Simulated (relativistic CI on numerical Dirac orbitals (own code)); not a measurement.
**Level scheme of Ac⁵¹⁺**

These numbers are calculated, not measured: Dirac-Coulomb-Breit CI, orbitals from a KLI potential per configuration, a model potential for QED, unscaled Slater integrals (own radial code, finite nucleus).

Configuration list (outside the closed core [Ar] 3d10): 4s2.4p6.4d2, 4s2.4p6.4d.4f, 4s2.4p5.4d3, 4s2.4p5.4d2.4f, 4s.4p6.4d3, 4s.4p6.4d2.4f, 4s2.4p6.4f.5s, 4s2.4p6.4d.5s, 4s2.4p6.4d.5p, 4s2.4p6.4f2, 4s2.4p5.4f3, 4s.4p6.4f3, 4s2.4p6.4f.5p, 4s2.4p5.4f2.5p, 4s.4p6.4f2.5p. Double excitations out of closed p, d and f shells are left out; levels of such configurations are missing from the list, as are those of other unlisted configurations, and high levels can miss mixing partners.

The lowest level is 4s2.4p6.4d2 3F_2, with 72 % of that term; Hund's rules for 4s2.4p6.4d2 give 3F with J = 2, in agreement.

| No. | Configuration | Term | J | E (cm⁻¹) | % | Next component (%) | Landé g |
| --- | --- | --- | --- | --- | --- | --- | --- |
| 1 | 4s2.4p6.4d2 | 3F | 2 | 0 | 72 | 24 1D | 0.770 |
| 2 | 4s2.4p6.4d2 | 3P | 0 | 96737 | 68 | 31 1S |  |
| 3 | 4s2.4p6.4d2 | 3F | 3 | 390969 | 99 | 1 4s2.4p5.4d2.4f 3F | 1.076 |
| 4 | 4s2.4p6.4d2 | 3P | 2 | 433114 | 50 | 28 1D | 1.170 |
| 5 | 4s2.4p6.4d2 | 3P | 1 | 449001 | 99 |  | 1.494 |
| 6 | 4s2.4p6.4d2 | 1G | 4 | 450158 | 72 | 27 3F | 1.061 |
| 7 | 4s2.4p6.4d2 | 3F | 4 | 816347 | 72 | 27 1G | 1.175 |
| 8 | 4s2.4p6.4d2 | 1D | 2 | 850136 | 47 | 46 3P | 1.205 |
| 9 | 4s2.4p6.4d2 | 1S | 0 | 955462 | 68 | 31 3P |  |
| 10 | 4s2.4p5.4d3 | 3D° | 2 | 1739191 | 28 | 19 5F° | 1.096 |
| 11 | 4s2.4p5.4d3 | 5D° | 1 | 1764493 | 27 | 22 3P° | 1.014 |
| 12 | 4s2.4p5.4d3 | 5D° | 0 | 1778745 | 48 | 45 3P° |  |
| 13 | 4s2.4p5.4d3 | 3F° | 3 | 1792416 | 25 | 18 3G° | 1.063 |
| 14 | 4s2.4p5.4d3 | 5F° | 3 | 2083436 | 37 | 24 5D° | 1.280 |
| 15 | 4s2.4p5.4d3 | 5S° | 2 | 2110440 | 28 | 22 3P° | 1.550 |
| 16 | 4s2.4p5.4d3 | 5G° | 4 | 2113589 | 32 | 23 5F° | 1.194 |
| 17 | 4s2.4p5.4d3 | 5D° | 2 | 2136022 | 38 | 37 3F° | 1.075 |
| 18 | 4s2.4p5.4d3 | 5D° | 1 | 2142669 | 40 | 34 3D° | 0.984 |
| 19 | 4s2.4p5.4d3 | 3G° | 5 | 2153022 | 32 | 32 3H° | 1.147 |
| 20 | 4s2.4p5.4d3 | 3P° | 0 | 2155895 | 39 | 38 5D° |  |
| 21 | 4s2.4p5.4d3 | 3G° | 3 | 2156868 | 44 | 24 3F° | 1.020 |
| 22 | 4s2.4p5.4d3 | 3F° | 4 | 2158266 | 30 | 19 3H° | 1.090 |
| 23 | 4s2.4p5.4d3 | 3H° | 6 | 2161206 | 43 | 25 3I° | 1.112 |
| 24 | 4s2.4p5.4d3 | 3G° | 4 | 2194660 | 33 | 22 3F° | 1.095 |
| 25 | 4s2.4p5.4d3 | 3D° | 2 | 2200926 | 32 | 24 1D° | 1.201 |
| 26 | 4s2.4p5.4d3 | 3S° | 1 | 2201959 | 33 | 26 3P° | 1.622 |
| 27 | 4s2.4p5.4d3 | 3G° | 3 | 2207474 | 26 | 21 3F° | 1.148 |
| 28 | 4s2.4p5.4d3 | 3G° | 5 | 2239510 | 31 | 30 1H° | 1.074 |
| 29 | 4s2.4p5.4d3 | 3G° | 3 | 2265666 | 47 | 22 4s2.4p6.4d.4f 3G° | 0.840 |
| 30 | 4s2.4p5.4d3 | 3F° | 4 | 2274533 | 37 | 23 5D° | 1.205 |
| 31 | 4s2.4p5.4d3 | 3P° | 2 | 2290653 | 28 | 21 3D° | 1.193 |
| 32 | 4s2.4p5.4d3 | 3F° | 2 | 2315715 | 30 | 17 1D° | 0.882 |
| 33 | 4s2.4p5.4d3 | 3D° | 3 | 2342812 | 43 | 17 3F° | 1.243 |
| 34 | 4s2.4p5.4d3 | 3D° | 1 | 2383952 | 32 | 19 3P° | 0.836 |
| 35 | 4s2.4p5.4d3 | 3D° | 1 | 2397427 | 36 | 19 1P° | 0.835 |
| 36 | 4s2.4p6.4d.4f | 3H° | 4 | 2458692 | 77 | 18 1G° | 0.846 |
| 37 | 4s2.4p5.4d3 | 5D° | 4 | 2485167 | 26 | 26 5F° | 1.249 |
| 38 | 4s2.4p5.4d3 | 3D° | 2 | 2505148 | 27 | 20 5S° | 1.319 |
| 39 | 4s2.4p5.4d3 | 5G° | 5 | 2509909 | 41 | 23 5F° | 1.209 |
| 40 | 4s2.4p5.4d3 | 3G° | 4 | 2527538 | 25 | 24 4s2.4p6.4d.4f 3G° | 1.102 |
| 41 | 4s2.4p5.4d3 | 5D° | 3 | 2532810 | 18 | 14 4s2.4p6.4d.4f 3F° | 1.194 |
| 42 | 4s2.4p5.4d3 | 5G° | 6 | 2534318 | 50 | 24 3I° | 1.182 |
| 43 | 4s2.4p5.4d3 | 3D° | 2 | 2542924 | 32 | 15 3F° | 1.213 |
| 44 | 4s2.4p5.4d3 | 3G° | 5 | 2560595 | 38 | 27 3H° | 1.131 |
| 45 | 4s2.4p5.4d3 | 3P° | 1 | 2561396 | 62 | 18 5D° | 1.478 |

Energies count from the lowest computed level; ° marks odd parity.

The mean weight of the leading LS term, summed over parents, in these 45 levels is 43 %, and that of the leading jj configuration (from the same eigenvectors) 93 %, so jj coupling describes them better and the LS labels are nominal.

At this charge energies of transitions that change n are usually good to better than 1 %, and those within a shell (Δn = 0) to a few per cent.

LS names give the leading component of a level, which can be under half, so a name can repeat, a term be missing and a line seem to break the LS rules.

Cost: the calculation behind this took 2.6 s (wall time) on one thread of Intel Xeon Platinum 8488C (Sapphire Rapids). The host was shared with other jobs, which can slow a run.
